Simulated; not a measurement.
Relaxation path of Al2(mu-F)2F4 (intended: bonds 8 Al–F) (positions of Al1 and F3 exchanged). Level of theory: PBE0/def2-TZVP, restricted as run.

```xyz
8

Al     0.0025     1.1713     0.0010
Al    -1.3523     0.0084     0.0034
F      1.3524    -0.0085    -0.0031
F      2.0494     0.0060     1.4624
F      2.0295    -0.0110    -1.4778
F      0.0001    -1.1738     0.0068
F     -2.0405     0.0025     1.4725
F     -2.0413     0.0051    -1.4653
```
Charge 0, spin multiplicity 1.

Energy above the end point at the optimiser's evaluations (trial steps that it rejected included):

```
evaluation | kcal/mol
        1 | ############################## 531.27
        2 | ###################### 393.56
        3 | ################### 340.89
        4 | ################## 317.84
        5 | ################# 305.96
        6 | ################# 298.07
        7 | ################ 280.60
        8 | ############## 243.78
        9 | ########## 175.16
       10 | ###### 108.04
       11 | #### 66.35
       12 | ### 46.29
       13 | ## 38.29
       14 | ## 33.00
       15 | ## 30.44
       16 | ## 29.27
       17 | ## 27.63
       18 | # 23.97
       19 | # 17.72
       20 |  8.62
       21 |  3.60
       22 |  0.59
       23 |  0.04
       24 |  0.00
       25 |  0.00
       26 |  0.00
```

Distances along the way (Å):

```json
[
 {"evaluation": "1", "Al2–F3": "2.70", "Al2–F4": "3.70"},
 {"evaluation": "6", "Al2–F3": "3.95", "Al2–F4": "3.96"},
 {"evaluation": "11", "Al2–F3": "4.65", "Al2–F4": "3.62"},
 {"evaluation": "16", "Al2–F3": "4.47", "Al2–F4": "3.14"},
 {"evaluation": "21", "Al2–F3": "3.98", "Al2–F4": "1.75"},
 {"evaluation": "26", "Al2–F3": "3.79", "Al2–F4": "1.80"}
]
```

Outcome: it is the intended molecule with like atoms exchanged; minimum (D2h).
